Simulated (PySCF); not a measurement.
C2H2Cl2, charge -1, doublet, at a GFN2-xTB geometry (a state made from the parent by changing its charge; the spin is typed, not shown lowest) (in this run its highest filled SCF level lies above zero, so its values depend strongly on the basis, on diffuse functions most of all). Base run: PySCF with BLYP/STO-3G.

Geometry (Å):
```xyz
6

Cl     2.5174     0.3834     0.0508
C      0.4732    -0.4052    -0.0430
C     -0.4716     0.4029    -0.0724
Cl    -2.5180    -0.3824    -0.0034
H      0.6659    -1.4478    -0.0187
H     -0.6644     1.4455    -0.0957
```
Charge -1, spin multiplicity 2.
Orbitals are unrestricted.
All else is at PySCF's defaults.
Base energy -986.55147 Eh.

Each row names what was changed in the base input (with any setting that the change needs).

```json
[
 {"change": "base", "ΔE vs base (mEh)": "0.000", "SCF cycles": "8", "<S^2>": "0.750"},
 {"change": "level_shift = 1.0 (with mf.max_cycle = 100)", "ΔE vs base (mEh)": "0.000", "SCF cycles": "45", "<S^2>": "0.750"},
 {"change": "diis_space = 2", "ΔE vs base (mEh)": "0.000", "SCF cycles": "13", "<S^2>": "0.750"},
 {"change": "level_shift = 0.3 (with mf.max_cycle = 100)", "ΔE vs base (mEh)": "0.000", "SCF cycles": "15", "<S^2>": "0.750"},
 {"change": "init_guess = sap", "ΔE vs base (mEh)": "0.000", "SCF cycles": "11", "<S^2>": "0.750"},
 {"change": "diis_space = 4", "ΔE vs base (mEh)": "0.000", "SCF cycles": "9", "<S^2>": "0.750"},
 {"change": "solver = newton", "ΔE vs base (mEh)": "0.000", "SCF cycles": "-", "<S^2>": "0.750"},
 {"change": "diis = off; damp = 0.6 (with mf.diis_start_cycle = 200; with mf.max_cycle = 150)", "ΔE vs base (mEh)": "0.000", "SCF cycles": "17", "<S^2>": "0.750"},
 {"change": "level_shift = 0.5 (with mf.max_cycle = 100)", "ΔE vs base (mEh)": "0.000", "SCF cycles": "23", "<S^2>": "0.750"},
 {"change": "level_shift = 0.1 (with mf.max_cycle = 100)", "ΔE vs base (mEh)": "0.000", "SCF cycles": "10", "<S^2>": "0.750"},
 {"change": "conv_tol = 1e-12", "ΔE vs base (mEh)": "0.000", "SCF cycles": "10", "<S^2>": "0.750"},
 {"change": "diis_space = 12", "ΔE vs base (mEh)": "0.000", "SCF cycles": "8", "<S^2>": "0.750"},
 {"change": "init_guess = 1e", "ΔE vs base (mEh)": "0.000", "SCF cycles": "11", "<S^2>": "0.750"}
]
```

Open shells are given as the SCF converged; they aren't shown to be the lowest states, and a large step between rows can be another state.
